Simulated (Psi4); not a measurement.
C₄H₇ (SMILES [CH-]1CCC1), charge -1, singlet, geometry from GFN2-xTB (a gas-phase anion, which may not be bound at this level).

Psi4 was given this input:
```
memory 2 GB

molecule {
-1 1
  C     0.00517132    1.09925244   -0.34269289
  C    -0.00709196   -1.01871233   -0.00830742
  C    -1.07652487    0.07011928    0.08516265
  C     1.07848492    0.05524076    0.06995662
  H     0.01625217    1.98354431    0.36244730
  H    -0.01744288   -1.52642944   -0.97846478
  H    -0.00686701   -1.79084704    0.77907723
  H    -1.49140270    0.13217959    1.11834808
  H    -1.94429847   -0.05926635   -0.58796451
  H     1.50871792    0.11146630    1.09717884
  H     1.93480455   -0.08604828   -0.61533597
}

set basis 3-21g

energy('mn15')
print_variables()
```

Problem. Give the nuclear repulsion energy at the level MN15/3-21G (Psi4).

Solution. 118.7409 Eh

Problem. Estimate the number of basis functions that MN15/3-21G returns for this input.

Solution. 50

Problem. Estimate the total energy that MN15/3-21G returns for this input.

Solution. -155.207005 Ha

A gas-phase anion may not be bound at this level; its values then depend on the basis.
